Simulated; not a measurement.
Reactions of `[CH3][Sn]([F])([F])[SH]`.

Isolated molecules relaxed with PBE0-D4/def2-TZVP; ΔE leaves out vibrations. CCSD(T)/CBS is the MP2 limit (def2-TZVPP, def2-QZVPP) plus CCSD(T) − MP2 in def2-TZVPP, frozen cores. This one scheme is used for every species. DFT in def2-TZVPP. def2 core potentials past Kr. For Br, I, In, Mg, Sn outer-core shells are correlated without core-valence functions, which leaves a few kJ/mol of doubt a bond. Scalar relativity is left out up to krypton. One conformer a species, not always the lowest.

| reaction | CCSD(T)/CBS(def2) (kJ/mol) |
| --- | --- |
| `[CH3][Sn]([F])([F])[SH]` + `CO[SiH2][SiH2]Cl` → `C[O][Sn]([CH3])([F])[SH]` + `F[SiH2][SiH2]Cl` | -7 |
| `[CH3][Sn]([F])([F])[SH]` + `C[SiH](O)I` → `[CH3][Sn]([F])([F])[I]` + `C[SiH](O)S` | -22 |
| `[CH3][Sn]([F])([F])[SH]` + `[CH3][In]([SH])[Cl]` → `[CH3][Sn]([F])([F])[Cl]` + `[CH3][In]([SH])[SH]` | 8 |
| `[CH3][Sn]([F])([F])[SH]` + `[Cl][Mg][Br]` → `[CH3][Sn]([F])([F])[Br]` + `[SH][Mg][Cl]` | 35 |
| `[CH3][Sn]([F])([F])[SH]` + SiH₄ → `[CH3][Sn]([F])([F])[SiH3]` + H₂S | 35 |
| `[CH3][Sn]([F])([F])[SH]` + `CNBF` → `[CH3][Sn]([F])([F])[F]` + `CNBS` | ? |
| `[CH3][Sn]([F])([F])[SH]` + `[F][Al]([F])[SH]` → `[F][Sn]([F])([SH])[SH]` + `[CH3][Al]([F])[F]` | 44 |
| `[CH3][Sn]([F])([F])[SH]` + `CSSC` → `[CH3][Sn]([CH3])([F])[F]` + `CSSS` | ? |
| `[CH3][Sn]([F])([F])[SH]` + `N#[C][InH2]` → `[CH3][Sn]([F])([F])[C]#N` + `[SH][InH2]` | ? |

Q: Fill in the missing values. (Best estimate.)

A: Computed: `[CH3][Sn]([F])([F])[SH]` + `CNBF` → `[CH3][Sn]([F])([F])[F]` + `CNBS`: +76.5 kJ/mol; `[CH3][Sn]([F])([F])[SH]` + `CSSC` → `[CH3][Sn]([CH3])([F])[F]` + `CSSS`: +44.8 kJ/mol; `[CH3][Sn]([F])([F])[SH]` + `N#[C][InH2]` → `[CH3][Sn]([F])([F])[C]#N` + `[SH][InH2]`: +1.2 kJ/mol.

Largest T1 diagnostic: 0.015, for `N#[C][InH2]`.

Wall-clock times of runs on species here (3 to 13 atoms): PBE0-D4/def2-TZVPP single point (28 runs), 0.25 to 11 s each on 2 to 4 threads, plus one NVIDIA H100 GPU for one of the runs; PBE0-D4/def2-TZVP vibrational analysis (23 runs), 2.9 s to 9.3 min each on 2 to 4 threads, plus one NVIDIA H100 GPU for one of the runs. They ran on various AMD EPYC, Arm Neoverse and Intel Xeon processors (where recorded). Some hosts and some GPUs were shared, so the times are rough. The program was a development build.
